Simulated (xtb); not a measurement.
xtb input (GFN2-xTB):

```bash
xtb mol.xyz --gfn 2 --sp --chrg -1 --uhf 1
```
mol.xyz:
```
2

Cs    -0.00000000    -0.00000000    -0.33804873
F      0.00000000     0.00000000     2.06585338
```

End of the output:

```
         :::::::::::::::::::::::::::::::::::::::::::::::::::::
         ::                     SUMMARY                     ::
         :::::::::::::::::::::::::::::::::::::::::::::::::::::
         :: total energy              -5.055558449240 Eh    ::
         :: gradient norm              0.022592499028 Eh/a0 ::
         :: HOMO-LUMO gap              1.117972717588 eV    ::
         ::.................................................::
         :: SCC energy                -5.056584363305 Eh    ::
         :: -> isotropic ES            0.249479124064 Eh    ::
         :: -> anisotropic ES         -0.004983742257 Eh    ::
         :: -> anisotropic XC         -0.000089572154 Eh    ::
         :: -> dispersion             -0.000420339896 Eh    ::
         :: repulsion energy           0.001025914065 Eh    ::
         :: add. restraining           0.000000000000 Eh    ::
         :: total charge              -1.000000000407 e     ::
         :::::::::::::::::::::::::::::::::::::::::::::::::::::

           -------------------------------------------------
          |                Property Printout                |
           -------------------------------------------------

    * Orbital Energies and Occupations

         #    Occupation            Energy/Eh            Energy/eV
      -------------------------------------------------------------
         1        2.0000           -0.3390875              -9.2270
         2        2.0000           -0.0711174              -1.9352
         3        2.0000           -0.0711174              -1.9352
         4        2.0000           -0.0709146              -1.9297
         5        1.0000            0.0718042               1.9539 (HOMO)
Note: The following floating-point exceptions are signalling: IEEE_UNDERFLOW_FLAG IEEE_DENORMAL
normal termination of xtb
         6                          0.1128890               3.0719 (LUMO)
         7                          0.1128890               3.0719
         8                          0.3104639               8.4482
      -------------------------------------------------------------
                  HL-Gap            0.0410847 Eh            1.1180 eV
             Fermi-level            0.0462374 Eh            1.2582 eV

     #   Z          covCN         q      C6AA      α(0)
     1  55 Cs       0.584    -0.109  1016.052   130.043
     2   9 F        0.584    -0.891    21.642     5.486

 Mol. C6AA /au·bohr⁶  :       1240.541370
 Mol. C8AA /au·bohr⁸  :     386696.052691
 Mol. α(0) /au        :        135.528691

Wiberg/Mayer (AO) data.
largest (>0.10) Wiberg bond orders for each atom

 ---------------------------------------------------------------------------
     #   Z sym  total        # sym  WBO       # sym  WBO       # sym  WBO
 ---------------------------------------------------------------------------
     1  55 Cs   0.212 --     2 F    0.212
     2   9 F    0.212 --     1 Cs   0.212
 ---------------------------------------------------------------------------

molecular dipole:
                 x           y           z       tot (Debye)
 q only:        0.000       0.000      -3.411
   full:       -0.000       0.000      -2.034       5.171
molecular quadrupole (traceless):
                xx          xy          yy          xz          yz          zz
 q only:        6.815       0.000       6.815       0.000       0.000     -13.631
  q+dip:        7.709       0.000       7.709      -0.000       0.000     -15.417
   full:        9.433      -0.000       9.433      -0.000      -0.000     -18.866

           -------------------------------------------------
          | TOTAL ENERGY               -5.055558449240 Eh   |
          | GRADIENT NORM               0.022592499028 Eh/α |
          | HOMO-LUMO GAP               1.117972717588 eV   |
           -------------------------------------------------

------------------------------------------------------------------------
------------------------------------------------------------------------
 total:
 SCF:
```
